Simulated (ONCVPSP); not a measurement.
**Building the ONCV potential for Pt (PBE, fully relativistic).**

Input for ONCVPSP 4.0.1:

```
# ATOM AND REFERENCE CONFIGURATION
# atsym  z   nc   nv     iexc    psfile
  Pt 78.00   10    4        4      upf
#
#   n    l    f
    1    0    2.00
    2    0    2.00
    2    1    6.00
    3    0    2.00
    3    1    6.00
    3    2   10.00
    4    0    2.00
    4    1    6.00
    4    2   10.00
    4    3   14.00
    5    0    2.00
    5    1    6.00
    5    2    9.00
    6    0    0.50
#
# PSEUDOPOTENTIAL AND OPTIMIZATION
# lmax
    3
#
#   l,   rc,      ep,       ncon, nbas, qcut
    0    1.35    0.00    4    8    9.30
    1    1.90    0.00    5    8    9.00
    2    1.35    0.00    4    7    6.70
    3    2.05    0.10    3    7    5.40
#
# LOCAL POTENTIAL
# lloc, lpopt,  rc(5),   dvloc0
    2    5    1.35    0.00
#
# VANDERBILT-KLEINMAN-BYLANDER PROJECTORs
# l, nproj, debl
    0    3    1.00
    1    2    3.90
    2    0    3.40
    3    2    1.90
#
# MODEL CORE CHARGE
# icmod, fcfact, rcfact
    0    0.00    0.00
#
# LOG DERIVATIVE ANALYSIS
# epsh1, epsh2, depsh
   -5.00    5.00    0.04
#
# OUTPUT GRID
# rlmax, drl
    6.00    0.01
#
# TEST CONFIGURATIONS
# ncnf
    4
# nvcnf
#   n    l    f
    4
    5    0    2.00
    5    1    6.00
    5    2    9.00
    6    0    1.00
#
    4
    5    0    2.00
    5    1    6.00
    5    2    9.00
    6    0    0.00
#
    4
    5    0    2.00
    5    1    6.00
    5    2    8.00
    6    0    0.00
#
    5
    5    0    2.00
    5    1    6.00
    5    2    9.00
    6    0    0.00
    6    1    1.00
#
```

Command:

```bash
oncvpspr.x < Pt.dat > Pt.out
```

The program printed (shortened: citation, most of the input echo, consistency checks and plot data are left out):

```
ONCVPSP  (Optimized Norm-Conservinng Vanderbilt PSeudopotential)
relativistic version 4.0.1

#   n    l    f        energy (Ha)
    1    0    2.00    -2.8781556D+03
    2    0    2.00    -5.0532812D+02
    2    1    6.00    -4.2070909D+02    -4.8425740D+02
    3    0    2.00    -1.1879602D+02
    3    1    6.00    -9.5385520D+01    -1.0935519D+02
    3    2   10.00    -7.6688109D+01    -7.9698391D+01
    4    0    2.00    -2.5640150D+01
    4    1    6.00    -1.8310425D+01    -2.1637177D+01
    4    2   10.00    -1.1144782D+01    -1.1763310D+01
    4    3   14.00    -2.6565116D+00    -2.7834206D+00
    5    0    2.00    -3.8782456D+00
    5    1    6.00    -2.0564482D+00    -2.6041684D+00
    5    2    9.00    -3.5191295D-01    -4.0145153D-01
    6    0    0.50    -3.3716805D-01

Reference configufation results
  iterations    27
  all-electron total energy (Ha)   -1.84466223D+04

Begin loop to  construct optimized pseudo wave functions
and semi-local pseudopoentials for all angular momenta

   Wellstate for l =  0  n =  7 kap= -1
     eigenvalue =   0.6628
     asymptotic potential =   1.1628
     half-point radius =  4.1551

Calculating optimized projector #   1

 for l=   0

    Fraction of norm inside rc  0.896487
    Optimizing pswf for qcut=   9.29 a_B^-1,  ecut=  43.13 Ha
    Residual kinetic energy error=  4.47D-06 Ha

    Energy error per electron        Cutoff
         Ha          eV             Ha
         0.01000     0.27211       26.60
         0.00100     0.02721       32.70
         0.00010     0.00272       37.55
         0.00001     0.00027       41.95

Calculating optimized projector #   2

 for l=   0

    Fraction of norm inside rc  0.045223
    Optimizing pswf for qcut=   9.29 a_B^-1,  ecut=  43.13 Ha
    Residual kinetic energy error=  2.63D-06 Ha

    Energy error per electron        Cutoff
         Ha          eV             Ha
         0.01000     0.27211       22.01
         0.00100     0.02721       29.81
         0.00010     0.00272       35.89
         0.00001     0.00027       40.49

Calculating optimized projector #   3

 for l=   0

    Fraction of norm inside rc  0.036292
    Optimizing pswf for qcut=   9.29 a_B^-1,  ecut=  43.13 Ha
    Residual kinetic energy error=  3.23D-06 Ha

    Energy error per electron        Cutoff
         Ha          eV             Ha
         0.01000     0.27211       22.13
         0.00100     0.02721       30.09
         0.00010     0.00272       36.44
         0.00001     0.00027       40.98

   Wellstate for l =  1  n =  7 kap= -2
     eigenvalue =   1.8436
     asymptotic potential =   2.3436
     half-point radius =  3.2902

Calculating optimized projector #   1

 for l=   1

    Fraction of norm inside rc  0.957783
    Optimizing pswf for qcut=   9.00 a_B^-1,  ecut=  40.46 Ha
    Residual kinetic energy error=  1.32D-07 Ha

    Energy error per electron        Cutoff
         Ha          eV             Ha
         0.01000     0.27211       10.93
         0.00100     0.02721       24.07
         0.00010     0.00272       29.93
         0.00001     0.00027       34.09

Calculating optimized projector #   2

 for l=   1

    Fraction of norm inside rc  0.161581
    Optimizing pswf for qcut=   9.00 a_B^-1,  ecut=  40.46 Ha
    Residual kinetic energy error=  3.85D-07 Ha

    Energy error per electron        Cutoff
         Ha          eV             Ha
         0.01000     0.27211       10.18
         0.00100     0.02721       24.05
         0.00010     0.00272       30.48
         0.00001     0.00027       35.14

   Wellstate for l =  1  n =  7 kap=  1
     eigenvalue =   1.2958

Calculating optimized projector #   1

 for l=   1

    Fraction of norm inside rc  0.979338
    Optimizing pswf for qcut=   9.00 a_B^-1,  ecut=  40.46 Ha
    Residual kinetic energy error=  7.41D-08 Ha

    Energy error per electron        Cutoff
         Ha          eV             Ha
         0.01000     0.27211       12.85
         0.00100     0.02721       16.05
         0.00010     0.00272       26.80
         0.00001     0.00027       32.48

Calculating optimized projector #   2

 for l=   1

    Fraction of norm inside rc  0.196762
    Optimizing pswf for qcut=   9.00 a_B^-1,  ecut=  40.46 Ha
    Residual kinetic energy error=  3.83D-07 Ha

    Energy error per electron        Cutoff
         Ha          eV             Ha
         0.01000     0.27211       12.17
         0.00100     0.02721       16.76
         0.00010     0.00272       29.17
         0.00001     0.00027       34.48

Calculating optimized projector #   1

 for l=   2

    Fraction of norm inside rc  0.368460
    Optimizing pswf for qcut=   6.70 a_B^-1,  ecut=  22.42 Ha
    Residual kinetic energy error=  1.01D-04 Ha

    Energy error per electron        Cutoff
         Ha          eV             Ha
         0.01000     0.27211       14.08
         0.00100     0.02721       18.21
         0.00010     0.00272       23.78
         0.00001     0.00027       82.85

Calculating optimized projector #   1

 for l=   2

    Fraction of norm inside rc  0.407299
    Optimizing pswf for qcut=   6.70 a_B^-1,  ecut=  22.42 Ha
    Residual kinetic energy error=  1.32D-04 Ha

    Energy error per electron        Cutoff
         Ha          eV             Ha
         0.01000     0.27211       15.08
         0.00100     0.02721       19.18
         0.00010     0.00272       23.76
         0.00001     0.00027       78.59

   Wellstate for l =  3  n =  5 kap= -4
     eigenvalue =   0.1000
     asymptotic potential =   0.6000
     half-point radius = 16.3039

   Wellstate for l =  3  n =  6 kap= -4
     eigenvalue =   2.0000
     asymptotic potential =   2.5000
     half-point radius =  3.5171

Calculating optimized projector #   1

 for l=   3

    Fraction of norm inside rc  0.000987
    Optimizing pswf for qcut=   5.39 a_B^-1,  ecut=  14.53 Ha
    Residual kinetic energy error=  3.79D-07 Ha

    Energy error per electron        Cutoff
         Ha          eV             Ha
         0.01000     0.27211        0.48
         0.00100     0.02721        1.69
         0.00010     0.00272        5.49
         0.00001     0.00027        9.79

Calculating optimized projector #   2

 for l=   3

    Fraction of norm inside rc  0.335122
    Optimizing pswf for qcut=   5.39 a_B^-1,  ecut=  14.53 Ha
    Residual kinetic energy error=  4.49D-03 Ha

    Energy error per electron        Cutoff
         Ha          eV             Ha
         0.01000     0.27211       13.10
         0.00100     0.02721       19.62
         0.00010     0.00272       60.37
         0.00001     0.00027       83.06

   Wellstate for l =  3  n =  5 kap=  3
     eigenvalue =   0.1000

   Wellstate for l =  3  n =  6 kap=  3
     eigenvalue =   2.0000

Calculating optimized projector #   1

 for l=   3

    Fraction of norm inside rc  0.000999
    Optimizing pswf for qcut=   5.39 a_B^-1,  ecut=  14.53 Ha
    Residual kinetic energy error=  3.92D-07 Ha

    Energy error per electron        Cutoff
         Ha          eV             Ha
         0.01000     0.27211        0.48
         0.00100     0.02721        1.71
         0.00010     0.00272        5.58
         0.00001     0.00027        9.88

Calculating optimized projector #   2

 for l=   3

    Fraction of norm inside rc  0.338027
    Optimizing pswf for qcut=   5.39 a_B^-1,  ecut=  14.53 Ha
    Residual kinetic energy error=  4.56D-03 Ha

    Energy error per electron        Cutoff
         Ha          eV             Ha
         0.01000     0.27211       13.15
         0.00100     0.02721       19.14
         0.00010     0.00272       59.37
         0.00001     0.00027       80.79

Construct Vanderbilt / Kleinmman-Bylander projectors

B matrix Hermiticity error, ll=  0  kap= -1
   1   2    6.2055D-04
   1   3   -7.0937D-04
   2   3    5.0888D-05

  Orthonormal projector coefficients  2.5492E+01  1.9820E+00 -7.6263E-01

B matrix Hermiticity error, ll=  1  kap= -2
   1   2   -6.2334D-04

  Orthonormal projector coefficients  4.6972E+00  6.0920E-01

B matrix Hermiticity error, ll=  1  kap=  1
   1   2   -7.9461D-04

  Orthonormal projector coefficients  2.3097E+00 -3.7912E-01

B matrix Hermiticity error, ll=  3  kap= -4
   1   2    7.6120D-06

  Orthonormal projector coefficients -1.0142E+01  9.7522E-01

B matrix Hermiticity error, ll=  3  kap=  3
   1   2    7.5662D-06

  Orthonormal projector coefficients -6.6508E+00  1.0924E+00

 Orthonormal scalar projector coefficients, l =  1
  3.8680E+00  3.8563E-01 -7.2816E-02  3.6122E-04

 Orthonormal spin-orbit projector coefficients, l =  1
  1.7654E+00  4.6704E-01  2.5603E-02 -7.4341E-03

 Orthonormal scalar projector coefficients, l =  2

 Orthonormal spin-orbit projector coefficients, l =  2

 Orthonormal scalar projector coefficients, l =  3
 -8.6417E+00  1.0249E+00 -3.6540E-03  2.9147E-04

 Orthonormal spin-orbit projector coefficients, l =  3
 -1.0086E+00 -3.7812E-02  1.3440E-02  2.0448E-03

Pseudoatom total energy -120.247534

Diagnostic tests using Vanderbilt-Kleinman-Bylander pseudopotentials
  relativistic with J = L +/- 1/2 projectors

   l  kap   rcore       rmatch      e in        delta e    norm test   slope test

   0  -1   1.3574876   1.3987039  -3.8782456  -0.0000073   1.0002802   1.0002801
   0  -1   1.3574876   1.3987039  -0.3371680   0.0000108   1.0000803   1.0000711
   0  -1   1.3574876   1.3987039   0.6628320   0.0000712   1.0005667   1.0005667

   1  -2   1.9090653   1.9670286  -2.0564482   0.0000110   1.0000713   1.0000724
   1   1   1.9090653   1.9670286  -2.6041684   0.0000037   1.0002661   1.0002517
   1  -2   1.9090653   1.9670286   1.8435518   0.0000697   1.0003721   1.0003721
   1   1   1.9090653   1.9670286   1.7505400   0.0000244   1.0001415   1.0001415

   2  -3   1.3574876   1.3987039  -0.3519129  -0.0189844   0.9929618   0.8547032
   2   2   1.3574876   1.3987039  -0.4014515   0.0305542   1.0092402   1.2241424

   3  -4   2.0511459   2.1134231   0.1000000  -0.0001068   1.0000016   1.0000016
   3   3   2.0511459   2.1134231   0.0999917  -0.0001009   1.0000079   1.0000079
   3  -4   2.0511459   2.1134231   2.0000000   0.0000671   1.0002585   1.0002585
   3   3   2.0511459   2.1134231   1.9934488   0.0000597   1.0002046   1.0002046

Diagnostic tests using Vanderbilt-Kleinman-Bylander pseudopotentials
  relativistic with scalar and spin-orbit non-local projectors

   l  kap   rcore       rmatch      e in        delta e    norm test   slope test

   0  -1   1.3574876   1.3987039  -3.8782456  -0.0000073   1.0002802   1.0002801
   0  -1   1.3574876   1.3987039  -0.3371680   0.0000108   1.0000803   1.0000711
   0  -1   1.3574876   1.3987039   0.6628320   0.0000712   1.0005667   1.0005667

   1  -2   1.9090653   1.9670286  -2.0564482  -0.0000147   1.0000693   1.0000616
   1   1   1.9090653   1.9670286  -2.6041684  -0.0000157   1.0002597   1.0002405
   1  -2   1.9090653   1.9670286   1.8435518   0.0000538   1.0003782   1.0003782
   1   1   1.9090653   1.9670286   1.7505400  -0.0000046   1.0001488   1.0001488

   2  -3   1.3574876   1.3987039  -0.3519129  -0.0189844   0.9929618   0.8547032
   2   2   1.3574876   1.3987039  -0.4014515   0.0305542   1.0092402   1.2241424

   3  -4   2.0511459   2.1134231   0.1000000  -0.0002780   1.0000620   1.0000620
   3   3   2.0511459   2.1134231   0.0999917  -0.0002739   1.0000683   1.0000683
   3  -4   2.0511459   2.1134231   2.0000000   0.0001393   0.9999287   0.9999287
   3   3   2.0511459   2.1134231   1.9934488   0.0001454   0.9998665   0.9998665

Ghost test for J = L + 1/2

 Testing for bound ghosts
   n   l    E NL Schr. Eq   E Basis Diag.   E Cutoff

   1   0       -3.878253       -3.878251    190.07
   2   0       -0.337157       -0.221457    190.07

   2   1       -2.056437       -2.056435     83.86

 Testing for highly-localized positive-energy ghosts
       l    <radius>/rc     E Basis Diag.   E Cutoff

       0        0.905347       34.586375    190.07  WARNING - GHOST(+)

       3        0.986701       12.492090     69.38  WARNING - GHOST(+)

Ghost test for J = L - 1/2

 Testing for bound ghosts
   n   l    E NL Schr. Eq   E Basis Diag.   E Cutoff

   1   0       -3.878253       -3.878251    190.07
   2   0       -0.337157       -0.221457    190.07

   2   1       -2.604165       -2.604163     83.86

 Testing for highly-localized positive-energy ghosts
       l    <radius>/rc     E Basis Diag.   E Cutoff

       0        0.905347       34.586375    190.07  WARNING - GHOST(+)

Test configuration 0

   n   l kap    f        eae           eps        diff
   1   0  -1  2.0000-2878.15555744
   2   0  -1  2.0000 -505.32812083
   2   1  -2  4.0000 -420.70908556
   2   1   1  2.0000 -484.25740418
   3   0  -1  2.0000 -118.79602086
   3   1  -2  4.0000  -95.38552036
   3   1   1  2.0000 -109.35519498
   3   2  -3  6.0000  -76.68810877
   3   2   2  4.0000  -79.69839082
   4   0  -1  2.0000  -25.64015031
   4   1  -2  4.0000  -18.31042542
   4   1   1  2.0000  -21.63717742
   4   2  -3  6.0000  -11.14478249
   4   2   2  4.0000  -11.76330988
   4   3  -4  8.0000   -2.65651159
   4   3   3  6.0000   -2.78342060
   5   0  -1  2.0000   -3.87824560   -3.87825291   -7.30E-06
   5   1  -2  4.0000   -2.05644818   -2.05643716    1.10E-05
   5   1   1  2.0000   -2.60416836   -2.60416465    3.71E-06
   5   2  -3  5.4000   -0.35191295   -0.37089731   -1.90E-02
   5   2   2  3.6000   -0.40145153   -0.37089731    3.06E-02
   6   0  -1  0.5000   -0.33716805   -0.33715728    1.08E-05

    Total energies and differences
      AE_ref= -1.84466223E+04  AE_tst= -1.84466223E+04  dif=  0.00E+00
      PS_ref= -1.20247534E+02  PS_tst= -1.20247534E+02  dif= -8.53E-14
      PSP excitation error=  8.53E-14

Test configuration 1

psatom_r: WARNING lschvkbb convergence error n,l,kap,iter=   3   2   2

ea(ii),et,emin,emax -2.563775E-01 -2.307397E-01 -2.307397E-01 -2.307397E-01

psatom_r: WARNING lschvkbb convergence error n,l,kap,iter=   1   0  -1

ea(ii),et,emin,emax -3.732626E+00 -3.359363E+00 -3.359363E+00 -3.359363E+00

psatom_r: WARNING lschvkbb convergence error n,l,kap,iter=   2   1  -2

ea(ii),et,emin,emax -1.909722E+00 -1.718750E+00 -1.718750E+00 -1.718750E+00

psatom_r: WARNING lschvkbb convergence error n,l,kap,iter=   3   2  -3

ea(ii),et,emin,emax -2.260723E-01 -2.034651E-01 -2.034651E-01 -2.034651E-01

psatom_r: WARNING lschvkbb convergence error n,l,kap,iter=   2   0  -1

ea(ii),et,emin,emax -2.084344E-01 -1.875909E-01 -1.875909E-01 -1.875909E-01
run_config_r: WARNING for fully non-local PS atom,
 WARNING no output for configuration 2

Test configuration 2

   n   l kap    f        eae           eps        diff
   1   0  -1  2.0000-2878.31294203
   2   0  -1  2.0000 -505.48371486
   2   1  -2  4.0000 -420.86468537
   2   1   1  2.0000 -484.41313416
   3   0  -1  2.0000 -118.95188399
   3   1  -2  4.0000  -95.54139128
   3   1   1  2.0000 -109.51104886
   3   2  -3  6.0000  -76.84384517
   3   2   2  4.0000  -79.85411316
   4   0  -1  2.0000  -25.79622712
   4   1  -2  4.0000  -18.46648353
   4   1   1  2.0000  -21.79324388
   4   2  -3  6.0000  -11.30077921
   4   2   2  4.0000  -11.91931268
   4   3  -4  8.0000   -2.81254350
   4   3   3  6.0000   -2.93944802
   5   0  -1  2.0000   -4.03504584   -4.03533909   -2.93E-04
   5   1  -2  4.0000   -2.21429949   -2.21445204   -1.53E-04
   5   1   1  2.0000   -2.76147868   -2.76172211   -2.43E-04
   5   2  -3  5.4000   -0.50642616   -0.52587197   -1.94E-02
   5   2   2  3.6000   -0.55680509   -0.52587197    3.09E-02
   6   0  -1  0.0000   -0.47366601   -0.47366601    0.00E+00

    Total energies and differences
      AE_ref= -1.84466223E+04  AE_tst= -1.84464199E+04  dif=  2.02E-01
      PS_ref= -1.20247534E+02  PS_tst= -1.20045105E+02  dif=  2.02E-01
      PSP excitation error= -1.92E-05

Test configuration 3

   n   l kap    f        eae           eps        diff
   1   0  -1  2.0000-2878.78418673
   2   0  -1  2.0000 -505.95639494
   2   1  -2  4.0000 -421.33735459
   2   1   1  2.0000 -484.88571857
   3   0  -1  2.0000 -119.42355421
   3   1  -2  4.0000  -96.01303534
   3   1   1  2.0000 -109.98276750
   3   2  -3  6.0000  -77.31572666
   3   2   2  4.0000  -80.32603228
   4   0  -1  2.0000  -26.26735937
   4   1  -2  4.0000  -18.93759405
   4   1   1  2.0000  -22.26438267
   4   2  -3  6.0000  -11.77191248
   4   2   2  4.0000  -12.39045698
   4   3  -4  8.0000   -3.28330007
   4   3   3  6.0000   -3.41024482
   5   0  -1  2.0000   -4.50145685   -4.50166372   -2.07E-04
   5   1  -2  4.0000   -2.67281215   -2.67310309   -2.91E-04
   5   1   1  2.0000   -3.22458336   -3.22485224   -2.69E-04
   5   2  -3  4.8000   -0.92894880   -0.95054352   -2.16E-02
   5   2   2  3.2000   -0.98423693   -0.95054352    3.37E-02
   6   0  -1  0.0000   -0.81326388   -0.81326388    0.00E+00

    Total energies and differences
      AE_ref= -1.84466223E+04  AE_tst= -1.84456856E+04  dif=  9.37E-01
      PS_ref= -1.20247534E+02  PS_tst= -1.19311386E+02  dif=  9.36E-01
      PSP excitation error=  5.73E-04

Test configuration 4

   n   l kap    f        eae           eps        diff
   1   0  -1  2.0000-2878.08405140
   2   0  -1  2.0000 -505.25616222
   2   1  -2  4.0000 -420.63709307
   2   1   1  2.0000 -484.18542462
   3   0  -1  2.0000 -118.72424432
   3   1  -2  4.0000  -95.31374173
   3   1   1  2.0000 -109.28340620
   3   2  -3  6.0000  -76.61629505
   3   2   2  4.0000  -79.62657025
   4   0  -1  2.0000  -25.56846692
   4   1  -2  4.0000  -18.23872589
   4   1   1  2.0000  -21.56548624
   4   2  -3  6.0000  -11.07305798
   4   2   2  4.0000  -11.69158906
   4   3  -4  8.0000   -2.58479237
   4   3   3  6.0000   -2.71170142
   5   0  -1  2.0000   -3.80668409   -3.80665821    2.59E-05
   5   1  -2  4.0000   -1.98478370   -1.98472941    5.43E-05
   5   1   1  2.0000   -2.53259146   -2.53255052    4.09E-05
   5   2  -3  5.4000   -0.27812616   -0.29720728   -1.91E-02
   5   2   2  3.6000   -0.32790089   -0.29720728    3.07E-02
   6   0  -1  0.0000   -0.26148813   -0.47366601   -2.12E-01
   6   1  -2  0.6667   -0.06164484   -0.06167782   -3.30E-05
   6   1   1  0.3333   -0.08392153   -0.08404834   -1.27E-04

    Total energies and differences
      AE_ref= -1.84466223E+04  AE_tst= -1.84465745E+04  dif=  4.78E-02
      PS_ref= -1.20247534E+02  PS_tst= -1.20199782E+02  dif=  4.78E-02
      PSP excitation error=  3.97E-05
```

The run took about 6.3 s on one core of a shared server CPU.
